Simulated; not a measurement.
Starting geometry of a relaxation: F4Li4, start arrangement: ladder, atoms in the order Li-F-Li-F-Li-F-Li-F.

```xyz
8

Li    -0.9129    -2.7386     0.0000
F      0.9129    -2.7386     0.0000
Li     0.9129    -0.9129     0.0000
F     -0.9129    -0.9129     0.0000
Li    -0.9129     0.9129     0.0000
F      0.9129     0.9129     0.0000
Li     0.9129     2.7386     0.0000
F     -0.9129     2.7386     0.0000
```
Charge 0, spin multiplicity 1.

Calculation: PBE0-D3(BJ)/def2-TZVP, restricted.

After 7 energy evaluations the energy has fallen by 10.5 kcal/mol and the network of the start is kept, and the end is planar, 10 bonds (2 F with 2 neighbours, 2 F with 3 neighbours, 2 Li with 2 neighbours, 2 Li with 3 neighbours). The end point (C2h): minimum.

Final geometry:
Distances (Å): Li1–F2 1.686, Li1–F4 1.728, F2–Li3 1.743, Li3–F4 2.023, Li3–F6 1.760, F4–Li5 1.760, Li5–F6 2.023, Li5–F8 1.743, F6–Li7 1.728, Li7–F8 1.686; angles (°): F2–Li1–F4 103.8, Li1–F2–Li3 87.5, F2–Li3–F4 90.7, F2–Li3–F6 175.6, F4–Li3–F6 93.7, Li1–F4–Li3 78.0, Li1–F4–Li5 164.3, Li3–F4–Li5 86.3, F4–Li5–F6 93.7, F4–Li5–F8 175.6, F6–Li5–F8 90.7, Li3–F6–Li5 86.3, Li3–F6–Li7 164.3, Li5–F6–Li7 78.0, F6–Li7–F8 103.8, Li5–F8–Li7 87.5.

Another start of this set ends 13.6 kcal/mol lower at this level (three-dimensional, 12 bonds (4 F with 3 neighbours, 4 Li with 3 neighbours); Td). Bonds are judged by distance (1.2 times the sum of covalent radii, 1.32 for bridging hydrogen, 1.5 where pieces are held stiffly; atoms across a flat four-ring of two O, N, S or halogen bridges, and doubly bridged s-block atoms, are not joined).
